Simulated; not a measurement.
`C[SiH](O)[SiH2]O` → `O[SiH2]C(O)[SiH3]`  (isomerisation)

Computed with an electronic-structure code on PBE0-D4/def2-TZVP structures; ΔE is electronic, products minus reactants. CBS: MP2 limit from def2 TZ/QZ plus the TZ coupled-cluster correction, frozen cores. DFT in def2-TZVPP. B3LYP here is the variant with VWN-RPA as its local correlation; programs differ in this. One conformer a species, not always the lowest.

`C[SiH](O)[SiH2]O`:

```xyz
13

C     1.636   -0.041   -1.390
Si    0.510   -0.703   -0.065
O     1.242   -0.506    1.407
Si   -1.535    0.444    0.146
O    -1.689    0.475    1.805
H     2.600   -0.555   -1.358
H     1.813    1.029   -1.260
H     1.201   -0.202   -2.380
H     0.252   -2.150   -0.334
H     0.640   -0.312    2.130
H    -1.507    1.835   -0.399
H    -2.710   -0.228   -0.484
H    -2.453    0.914    2.182
```

`O[SiH2]C(O)[SiH3]`:

```xyz
13

O    -1.605    0.457   -2.179
Si   -0.508   -0.457   -1.363
C    -0.300    0.221    0.383
O    -0.035    1.624    0.195
Si    1.060   -0.613    1.392
H    -1.494    1.405   -2.073
H     0.819   -0.447   -2.036
H    -1.037   -1.841   -1.310
H    -1.260    0.072    0.901
H     0.095    2.038    1.053
H     2.343   -0.639    0.645
H     0.664   -2.001    1.754
H     1.257    0.181    2.639
```

```csv
level,ΔE (kJ/mol),difference from CCSD(T)/CBS
PBE-D4,193.1,-2.8
r2SCAN-D4,198.9,3.0
PBE0-D4,196.7,0.8
B3LYP-D4,193.6,-2.3
ωB97X-V,191.1,-4.8
ωB97M-V,189.1,-6.8
B2PLYP,196.2,0.3
PBE,194.2,-1.7
r2SCAN,199.1,3.2
PBE0,197.6,1.7
B3LYP,195.5,-0.4
HF/def2-TZVPP,196.4,0.5
MP2/def2-TZVPP,196.8,0.9
SCS-MP2/def2-TZVPP,192.4,-3.5
CCSD/def2-TZVPP,193.7,-2.2
CCSD(T)/def2-TZVPP,192.2,-3.7
HF/def2-QZVPP,196.7,0.8
MP2/def2-QZVPP,199.0,3.1
SCS-MP2/def2-QZVPP,194.9,-1.0
HF/CBS(def2),196.7,0.8
MP2/CBS(def2),200.6,4.7
CCSD/CBS(def2),197.5,1.6
CCSD(T)/CBS,195.9,0
```

Largest T1 diagnostic among the species: 0.012.

From PBE to PBE0 (25 % exact exchange), in def2-TZVPP and without D4, ΔE moves by +3.4 kJ/mol.

CCSD(T)/CBS has its own doubt, a few kJ/mol and more with outer-core shells, so smaller differences from it don't rank the levels.

Wall times of runs on species here (13 atoms): PBE-D4/def2-TZVPP single point (2 runs), 3 to 3.3 s each; r2SCAN-D4/def2-TZVPP single point (2 runs), 5.5 to 6.5 s each; B3LYP-D4/def2-TZVPP single point (2 runs), 6.5 s each; wB97M-V/def2-TZVPP single point (2 runs), 14 to 16 s each; MP2/def2-QZVPP single point (2 runs), 26 to 31 s each; CCSD(T)/def2-TZVPP single point (2 runs), 4.4 to 4.7 min each. They ran on 4 threads of Arm Neoverse V1 or Arm Neoverse V2. The hosts were shared, so the times are rough. The program was a development build.
